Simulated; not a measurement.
No, configuration [Rn] 5f14 7s2 (the NIST ground configuration).

All-electron calculation, Dirac Kohn-Sham, exchange-only PBE, spin-unpolarised, spherical densities, point nucleus. Program: a radial shooting solver on a logarithmic mesh with Libxc functionals.

Energy parts (eV):
| part | energy |
|---|---|
| total | -1001529.23 |
| kinetic | 1320744.09 |
| electron-nucleus | -2674345.58 |
| Hartree | 367789.50 |
| exchange | -15717.24 |

Orbitals (lengths in bohr, moments of r in powers of bohr; <r^-3> diverges for s and p1/2; r(max) is where P^2 peaks):
orbital  occ.  eigenvalue (eV)  <r^-3>      <r^2>    r(max)
1s1/2       2        -149999.9       -  0.0001916  0.006594
2s1/2       2        -29175.70       -   0.002774   0.04101
2p1/2       2        -28199.76       -   0.001864   0.02829
2p3/2       4        -21699.70   51760   0.003020   0.03864
3s1/2       2        -7591.484       -    0.01808    0.1167
3p1/2       2        -7152.661       -    0.01608    0.1073
3p3/2       4        -5614.535   13450    0.02210    0.1276
3d3/2       4        -4958.605    2418    0.01636   0.09730
3d5/2       6        -4668.623    1738    0.01792    0.1025
4s1/2       2        -2040.617       -    0.08223    0.2587
4p1/2       2        -1838.041       -    0.08105    0.2539
4p3/2       4        -1416.765    3755     0.1064    0.2920
4d3/2       4        -1107.307   648.2     0.1031    0.2784
4d5/2       6        -1033.633   451.5     0.1107    0.2888
4f5/2       6        -625.7891   118.2    0.09903    0.2400
4f7/2       8        -605.0815   109.0     0.1025    0.2445
5s1/2       2        -470.0367       -     0.3328    0.5240
5p1/2       2        -385.8628       -     0.3538    0.5342
5p3/2       4        -274.8701   981.5     0.4657    0.6094
5d3/2       4        -154.3796   146.2     0.5581    0.6423
5d5/2       6        -138.1482   99.54     0.6039    0.6655
6s1/2       2         -62.5339       -      1.632     1.097
6p1/2       2         -37.5700       -      2.059     1.188
6p3/2       4         -21.1217   129.8      3.139     1.420
5f5/2       6          -5.8499   14.08      1.360    0.7778
7s1/2       2          -3.5627       -      17.19     3.121
5f7/2       8          -3.5257   12.37      1.527    0.7952

The highest occupied level is 5f7/2 at -3.526 eV. For comparison, the ionisation energy in NIST's Atomic Spectra Database is 6.626 eV (measured). In exact Kohn-Sham theory the highest level is minus the ionisation energy, but local and semilocal functionals leave it too shallow, through self-interaction and a potential that decays too fast; potentials with the right tail come closer. The density falls to 0.001 e/bohr^3 at r = 4.98 bohr.

Cost: the calculation behind this took 0.26 s of wall time on one thread (processor not recorded).
